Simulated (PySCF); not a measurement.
Fill in the blanks.

Species: C₆H₈F₄.
InChI=1S/C6H8F4/c7-3-1-2-4(8)5(3)6(9)10/h3-6H,1-2H2/t3-,4+,5-

| property | level | value |
| --- | --- | --- |
| point group | PBE0-D3(BJ)/def2-SVP | ? |
| rotational constants A, B, C | PBE0-D3(BJ)/def2-SVP | 1.920, 1.100, 0.893 GHz |
| dipole moment | B3LYP/def2-SVPD | 3.70 D |
| HOMO energy | B3LYP/def2-SVPD | -9.24 eV |
| LUMO energy | B3LYP/def2-SVPD | -0.02 eV |
| lowest singlet excitation | TDDFT B3LYP/def2-SVPD | 8.29 eV (150 nm, f = 0.006) |
| strongest line among the 10 lowest singlet transitions | TDDFT B3LYP/def2-SVPD | S3 at 8.47 eV (146 nm, f = 0.026) |
| lowest triplet excitation (Tamm–Dancoff) | TDA B3LYP/def2-SVPD | 8.11 eV |
| static isotropic polarisability | B3LYP/def2-SVPD | 71.3 au |
| vertical ionisation energy | ΔSCF B3LYP/def2-SVPD | ? |
| electronic spatial extent ⟨r²⟩ about the centre of nuclear charge | B3LYP/def2-SVPD | 1342 bohr² |
| 13C chemical shifts (computed TMS as zero) by class | GIAO CAM-B3LYP/pcSseg-1 | ? |
| 1H chemical shifts (computed TMS as zero) by class | GIAO CAM-B3LYP/pcSseg-1 | 6.29 (1 H), 5.00 (2 H), 2.34 (2 H), 1.80 (2 H), 1.49 (1 H) ppm |
| isotropic shieldings of nuclei other than C and H, by class | GIAO CAM-B3LYP/pcSseg-1 | ? |

Gas-phase values; electronic properties from PySCF, density fitting. The structure is a single PBE0-D3(BJ)/def2-SVP conformer in the gas phase; no vibrational or solvent corrections.

**Question.** Give the isotropic shieldings of nuclei other than C and H, by class.

**Answer.** 321 (2 F), 388 (2 F) ppm.

**Question.** Give the 13C chemical shifts (computed TMS as zero) by class.

**Answer.** 120.2 (1 C), 96.6 (2 C), 58.4 (1 C), 34.3 (2 C) ppm.

**Question.** The vertical ionisation energy?

**Answer.** 11.38 eV.

**Question.** The point group?

**Answer.** Cs.

With B = h/(8π²I), that is 505.379 GHz u Å² over I, the principal moments of inertia are 263.2, 459.3 and 565.9 u Å² (most abundant isotopes); the inertial defect Ic − Ia − Ib is -156.6 u Å² (zero for a rigid planar frame, negative otherwise). In wavenumbers S1 is 66900 cm⁻¹ (1 eV = 8065.54 cm⁻¹). The rotational constants make it an asymmetric top with κ = (2B − A − C)/(A − C) = -0.60, nearer the prolate limit (−1).

For the TDDFT job (B3LYP/def2-SVPD), the run took 6.0 min on one thread, Intel Xeon 6975P-C (x86_64), no GPU, shared host with 192 logical CPUs at a one-minute load of 45, and the process peaked at 1.1 GiB of memory.
